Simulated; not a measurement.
`C=CCN(C)[SiH3]`, relaxed with RKS PBE0-D4/def2-TZVP in the Gaussian-basis code of the program from a PBE-D4/def2-SVP geometry. The force threshold is 0.005 eV/Å; the program also tests the step.

The species carries charge 0 and has multiplicity 1.

Start:

```xyz
17

C    -2.447   -1.366   -0.329
C    -1.112   -1.356   -0.179
C    -0.351   -0.415    0.723
N     0.663    0.350    0.002
C     0.134    1.313   -0.950
Si    2.277    0.545    0.653
H    -3.090   -0.655    0.220
H    -2.951   -2.085   -0.994
H    -0.484   -2.065   -0.751
H     0.160   -1.013    1.511
H    -1.075    0.252    1.257
H    -0.435    2.144   -0.463
H     0.958    1.768   -1.537
H    -0.557    0.821   -1.669
H     2.437    1.625    1.706
H     2.676   -0.762    1.283
H     3.197    0.899   -0.484
```

(1) By how much does the energy fall, and how many steps does the optimiser take? (Best estimate.)

(2) Which bonds change most? (An estimate is asked.)

(3) Give the relaxed structure. (An estimate is asked.)

## Answers

(1) Computed: 0.09 eV, in 7 steps, 1 of them rejected.

(2) The program gave: N4–Si6 from 1.751 to 1.718 Å; Si6–H15 from 1.517 to 1.497 Å; C1–C2 from 1.344 to 1.325 Å; C3–H11 from 1.120 to 1.102 Å.

(3) Computed: 
```xyz
17

C    -2.417   -1.340   -0.324
C    -1.100   -1.348   -0.176
C    -0.341   -0.418    0.717
N     0.666    0.336   -0.004
C     0.132    1.297   -0.943
Si    2.247    0.538    0.639
H    -3.039   -0.629    0.212
H    -2.922   -2.044   -0.975
H    -0.493   -2.061   -0.731
H     0.161   -1.007    1.494
H    -1.049    0.249    1.234
H    -0.441    2.095   -0.448
H     0.943    1.764   -1.506
H    -0.534    0.808   -1.661
H     2.378    1.605    1.681
H     2.651   -0.748    1.266
H     3.160    0.901   -0.477
```

Wall times of runs on this molecule (17 atoms): PBE0-D4/def2-SVP single point, 2.1 s; PBE0-D4/def2-TZVP relaxation, 61 s. They ran on 4 threads of Arm Neoverse V1. The hosts were shared with other jobs. The program was a development build.
